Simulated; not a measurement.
Ionisation ladder of fermium, from Fm66+ to Fm87+. Each ion is in the ground configuration listed by NIST, and IE = E(next ion) - E(this ion). Calculated with a radial shooting solver on a logarithmic mesh with Libxc functionals: scalar-relativistic Kohn-Sham, BLYP, spin-polarised, spherical densities, finite nucleus; open shells are filled with parallel spins first (spin-orbit coupling, left out, can overturn this in heavy ions); Fermi nuclear charge, rms radius 5.89 fm (estimated from 0.836 A^(1/3) + 0.57 fm).

species      configuration  E (hartree)  IE, Delta-SCF (eV)  -e(HOMO) (eV)     HOMO  IE, NIST (eV)    kind  error (eV)
Fm66+    [Ar] 3d10 4s2 4p4  -30852.9433              4876.4         4839.9  4p down           4760  theory      +116.4
Fm67+    [Ar] 3d10 4s2 4p3  -30673.7380              4981.1         4942.9    4p up           4840  theory      +141.1
Fm68+    [Ar] 3d10 4s2 4p2  -30490.6876              5064.9         5027.0    4p up           5420  theory      -355.1
Fm69+    [Ar] 3d10 4s2 4p1  -30304.5555              5147.6         5110.3    4p up           5510  theory      -362.4
Fm70+        [Ar] 3d10 4s2  -30115.3857              5794.2         5755.7       4s           5760  theory       +34.2
Fm71+        [Ar] 3d10 4s1  -29902.4536              5891.2         5851.9    4s up           5860  theory       +31.2
Fm72+            [Ar] 3d10  -29685.9553              9316.7         9229.3       3d           9200  theory      +116.7
Fm73+             [Ar] 3d9  -29343.5735              9505.3         9417.5  3d down           9370  theory      +135.3
Fm74+             [Ar] 3d8  -28994.2590              9694.8         9606.6  3d down           9570  theory      +124.8
Fm75+             [Ar] 3d7  -28637.9815              9884.9         9796.4  3d down           9770  theory      +114.9
Fm76+             [Ar] 3d6  -28274.7172             10075.4         9986.8  3d down           9970  theory      +105.4
Fm77+             [Ar] 3d5  -27904.4521             10320.4        10228.8    3d up          10160  theory      +160.4
Fm78+             [Ar] 3d4  -27525.1830             10517.4        10425.3    3d up          10660  theory      -142.6
Fm79+             [Ar] 3d3  -27138.6762             10715.1        10622.6    3d up          10860  theory      -144.9
Fm80+             [Ar] 3d2  -26744.9030             10913.4        10820.6    3d up          11080  theory      -166.6
Fm81+             [Ar] 3d1  -26343.8424             11112.0        11019.1    3d up          11280  theory      -168.0
Fm82+                 [Ar]  -25935.4841             12253.3        12174.6       3p          11850  theory      +403.3
Fm83+         [Ne] 3s2 3p5  -25485.1854             12429.6        12351.3  3p down          12020  theory      +409.6
Fm84+         [Ne] 3s2 3p4  -25028.4069             12603.1        12526.1  3p down          12220  theory      +383.1
Fm85+         [Ne] 3s2 3p3  -24565.2500             12831.4        12749.5    3p up          12390  theory      +441.4
Fm86+         [Ne] 3s2 3p2  -24093.7063             13011.2        12929.6    3p up          14180  theory     -1168.8
Fm87+         [Ne] 3s2 3p1  -23615.5551             13187.7        13107.7    3p up          14400  theory     -1212.3

Reference values: NIST Atomic Spectra Database (exp. = measured, semi-emp. = semi-empirical, theory = theoretical value adopted there). The ionisation energy per charge of the ion left behind rises most, in proportion, at Fm72+ ([Ar] 3d10), from 81.822 to 127.63 eV. Open shells are spherical and high-spin; term and fine-structure splittings are not resolved. Spin-orbit splitting is averaged out at the scalar-relativistic level.

Timing: 23 timed runs behind this took 0.14 to 0.25 s of wall time each (median 0.18 s), on one thread (processor not recorded).
